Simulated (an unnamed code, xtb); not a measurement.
PBE-D3(BJ) against B3LYP (VWN5)-D3(BJ) for C2H4Ge (SMILES C#[C][GeH3]), multiplicity 1. Each level is taken at its own relaxed geometries (xtb for GFN2-xTB; the unnamed code for the rest; where no basis is named, def2-TZVP; correlated levels with the program's default frozen cores; DFT functionals carry a dispersion term only where D3 is named).

The structure compared is the lowest at B3LYP (VWN5)-D3(BJ) among those that both levels reach and that pass the checks made (modes over 15 cm⁻¹, clear bonding, no singlet with degenerate open orbitals and, where defined, T1 under 0.022 for singlets or 0.03 for open shells and <S²> within 0.1 of the pure value). Its geometry at B3LYP (VWN5)-D3(BJ):

```xyz
7

C      1.9851     0.2358    -0.2012
C      0.7946     0.0943    -0.0806
Ge    -1.0901    -0.1295     0.1105
H      3.0363     0.3607    -0.3076
H     -1.7939     0.6659    -0.9973
H     -1.4225    -1.6226    -0.0139
H     -1.5095     0.3954     1.4903
```
Charge 0, spin multiplicity 1.

```tsv
quantity	GFN2-xTB	PBE-D3(BJ)	B3LYP (VWN5)-D3(BJ)	MP2
mean C–C bond (Å)	1.203	?	1.205	1.221
mean C–Ge bond (Å)	1.890	?	1.907	1.898
mean C–H bond (Å)	1.053	?	1.064	1.066
mean Ge–H bond (Å)	1.491	?	1.535	1.524
highest mode (cm⁻¹)	3345	?	3455	3463
harmonic zero-point energy (kcal/mol)	25.15	?	26.17	26.56
```

Task: Estimate the withheld PBE-D3(BJ) values from the levels shown.

Result: 
- mean C–C bond (Å), PBE-D3(BJ): 1.216
- mean C–Ge bond (Å), PBE-D3(BJ): 1.906
- mean C–H bond (Å), PBE-D3(BJ): 1.072
- mean Ge–H bond (Å), PBE-D3(BJ): 1.543
- highest mode (cm⁻¹), PBE-D3(BJ): 3385
- harmonic zero-point energy (kcal/mol), PBE-D3(BJ): 25.38

PBE-D3(BJ) − B3LYP (VWN5)-D3(BJ): mean C–C bond (Å) +0.011; mean C–Ge bond (Å) -0.001; mean C–H bond (Å) +0.008; mean Ge–H bond (Å) +0.008; highest mode (cm⁻¹) -70; harmonic zero-point energy (kcal/mol) -0.79.

The ab initio and DFT runs are restricted. MP2 started from a stationary point reached with B3LYP (VWN5)-D3(BJ)/def2-TZVP. Only some starts were tried; other isomers or loose complexes may lie lower. Modes are matched by rank, not by symmetry. 

B3LYP (VWN5)-D3(BJ) is itself an approximate functional, so these are differences between two approximations. Differences are taken before rounding.
Bonds are judged by distance (1.2 times the sum of covalent radii, 1.32 for bridging hydrogen, 1.5 where pieces are held stiffly; atoms across a flat four-ring of two O, N, S or halogen bridges, and doubly bridged s-block atoms, are not joined).
